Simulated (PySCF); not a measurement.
Someone meant to run PBE0/def2-SVP, IEF-PCM(water) in PySCF on H3OSb, singlet, geometry from GFN2-xTB (core potentials on Sb).

Here is a job for PySCF.
```python
from pyscf import gto, scf, dft, solvent

mol = gto.M(
    atom='''
Sb   -0.14448549   -0.18461536    0.17425384
H    -1.53734331    0.09115519   -0.76959689
H     0.31342671   -1.37049382   -0.92729002
O     0.94224202    1.09534782   -0.84853962
H     1.05474069    1.93193918   -0.40174183
''',
    basis='def2-svp',
    ecp={'Sb': 'def2-svp'},
    verbose=4,
)

mf = dft.RKS(mol)
mf.xc = 'pbe0'
mf = mf.PCM()
mf.with_solvent.method = 'IEF-PCM'
mf.with_solvent.eps = 'water'
mf.kernel()
```

Output, abridged:

```
DIIS = <class 'pyscf.scf.diis.CDIIS'>
diis_start_cycle = 1
diis_space = 8
diis_damp = 0
SCF conv_tol = 1e-09
SCF conv_tol_grad = None
SCF max_cycles = 50
direct_scf = True
direct_scf_tol = 1e-13
XC library pyscf.dft.libxc version 7.1.2
    S. Lehtola, C. Steigemann, M. J. T. Oliveira, and M. A. L. Marques,  SoftwareX 7, 1–5 (2018)
XC functionals = pbe0
    C. Adamo and V. Barone,  J. Chem. Phys. 110, 6158 (1999)
    M. Ernzerhof and G. E. Scuseria,  J. Chem. Phys. 110, 5029 (1999)
radial grids:
    Treutler-Ahlrichs [JCP 102, 346 (1995); DOI:10.1063/1.469408] (M4) radial grids

becke partition: Becke, JCP 88, 2547 (1988); DOI:10.1063/1.454033
pruning grids: <function nwchem_prune>
grids dens level: 3
symmetrized grids: False
atomic radii adjust function: <function treutler_atomic_radii_adjust>
small_rho_cutoff = 0
******** <class 'pyscf.solvent.pcm.PCM'> (In testing) ********

WARN: PCM is an experimental feature. It is still in testing.
Features and APIs may be changed in the future.

lebedev_order = 29 (302 grids per sphere)
eps = water
frozen = False
Set gradient conv threshold to 3.16228e-05
Initial guess from minao.
tot grids = 65464
Traceback (most recent call last):
  File "input.py", line 21, in <module>
  File "<string>", line 2, in kernel
  File "site-packages/pyscf/scf/hf.py", line 2099, in scf
  File "site-packages/pyscf/scf/hf.py", line 132, in kernel
  File "site-packages/pyscf/solvent/_attach_solvent.py", line 88, in get_veff
  File "site-packages/pyscf/solvent/ddcosmo.py", line 764, in kernel
  File "site-packages/pyscf/solvent/pcm.py", line 470, in _get_vind
  File "site-packages/pyscf/solvent/pcm.py", line 433, in build
TypeError: unsupported operand type(s) for -: 'str' and 'float'
```

Problem. Diagnose this run.

Solution. Eps was given the solvent's name. The program stops before any SCF cycle: `TypeError: unsupported operand type(s) for -: 'str' and 'float'`. Mend: 78.3553.
```diff
 mf.with_solvent.method = 'IEF-PCM'
-mf.with_solvent.eps = 'water'
+mf.with_solvent.eps = 78.3553
 mf.kernel()
```
The mended run converges to -317.11863 Eh.
